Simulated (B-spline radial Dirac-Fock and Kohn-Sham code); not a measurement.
## Form factor and incoherent scattering function of Es³⁰⁺

System: einsteinium as Es³⁰⁺, configuration [Xe] 4f14 5d1.

Level of theory: Dirac-Fock orbitals of the configuration average with a finite nucleus; a radial finite-basis atomic code. f₀ is the Fourier transform of the spherical electron density, S the Waller-Hartree incoherent function, and s = sin θ/λ. The electron scattering factor follows from the Mott-Bethe formula f_e = 0.023934 Å⁻¹·(Z − f₀)/s².

```
s (Å⁻¹)      f₀       S  f_e (Å)
      0  69.000   0.000        –
   0.09  68.563   0.371   89.936
   0.11  68.349   0.551   60.629
   0.13  68.094   0.764   43.770
   0.16  67.636   1.141   29.323
    0.2  66.892   1.745   19.212
   0.24  66.004   2.448   13.711
   0.29  64.710   3.441    9.759
   0.35  62.923   4.760    7.049
   0.42  60.576   6.408    5.213
   0.52  56.892   8.855    3.727
   0.63  52.627  11.555    2.796
   0.76  47.631  14.671    2.129
   0.92  41.934  18.318    1.614
   1.12  35.827  22.431    1.205
   1.36  29.957  26.600    0.893
   1.66  24.377  30.962    0.648
   2.01  19.715  35.436    0.470
   2.45  15.992  40.456    0.331
   2.97  13.449  45.517    0.232
   3.61  11.256  50.223    0.161
   4.38   8.917  54.099    0.112
   5.32   6.749  57.370    0.078
```

f₀ starts at the number of electrons, 69, and has fallen to half at s ≈ 1.17 Å⁻¹. The sum of ⟨r²⟩ over the electrons is 7.370 bohr². For an ion f_e diverges as s goes to zero, because of the net charge.

Values without a named source are computed, but for edge energies of neutral atoms, which are taken from tables.
